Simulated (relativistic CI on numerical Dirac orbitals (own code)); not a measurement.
**Lv2+: what numerical and physical settings do to a radial Dirac CI calculation**

Reference input:

```
atom Lv  Z=116  charge=2  electrons=114
nucleus A=293  rms_radius_fm=6.1226
hamiltonian dirac-coulomb  breit=on  qed=on  c_scale=1
orbitals kli  potential=per-configuration
slater_scale 1
correlation none
mixing on
grid step=0.0125 r_max=107.9
scf mixing=0.4 start=green max_iterations=150 tolerance=2e-08 node_fill=0.05
configurations
  [Rn] 5f14 6d10 7s2 7p2
end
```

Computed lowest total energy -52049.11475 Ha, first excitation 61470.0 cm⁻¹, 13 SCF steps. Runs with settings changed; * marks those that are bad on purpose (the QED terms keep the true α when c is scaled):

| Changed | Outcome | Lowest level | ΔE (Ha) | First excitation (cm⁻¹) | SCF steps | Message |
| --- | --- | --- | --- | --- | --- | --- |
| speed of light × 0.8, Breit term off, nuclear radius 6.7348 fm | not converged |  |  |  | 150 | SCF of 1s2 2s2 2p6 3s2 3p6 3d10 4s2 4p6 4d10 4f14 5s2 5p6 5d10 5f14 6s2 6p6 6d10 7s2 7p2 did not converge |
| grid step 0.008, node fill of the KLI weights 0.2 | converged | 7p2 3P_0 | -0.053 | 62915.6 | 13 |  |
| speed of light × 10, Slater scale 0.6, SCF mixing 0.1 | converged | 7p2 3P_0 | 7540 | 115.7 | 14 |  |
| SCF tolerance 1e-10 | converged | 7p2 3P_0 | 5.02e-10 | 61470.0 | 16 |  |
| charge 3 * | refused |  |  |  | 0 | configuration [Rn] 5f14 6d10 7s2 7p2 has 114 electrons, the ion has 113 |
| node fill of the KLI weights 50 * | converged | 7p2 3P_0 | 1.77 | 78726.6 | 13 |  |

With so few configurations and no correlation, terms lie too far apart (by 10 to 50 % near neutrality), their order can be wrong, and levels of other configurations are missing.
